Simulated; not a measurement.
Question: All-electron calculation, scalar-relativistic Kohn-Sham, LDA (Slater exchange, Perdew-Wang correlation), spin-unpolarised, spherical densities, finite nucleus; Fermi nuclear charge, rms radius of each element as measured or else 0.836 A^(1/3) + 0.57 fm. Program: a radial shooting solver on a logarithmic mesh with Libxc functionals. Each species is in its NIST ground configuration. Rank Md4+, U4+, Cm4+, No4+, Pa4+, Np4+, Bk4+, Fm4+, Pu4+, Es4+, Am4+, Cf4+, Th4+, Ac4+, Lr4+ by mean radius of the outermost orbital (bohr), largest first.

Answer: Ac4+ 1.87, Th4+ 1.81, Pa4+ 1.77, U4+ 1.73, Np4+ 1.69, Pu4+ 1.66, Am4+ 1.63, Cm4+ 1.60, Bk4+ 1.58, Cf4+ 1.55, Es4+ 1.53, Fm4+ 1.50, Md4+ 1.48, No4+ 1.46, Lr4+ 1.44.

Run times: 30 timed runs behind this took 0.12 to 0.17 s of wall time each (median 0.13 s), on one thread (processor not recorded).
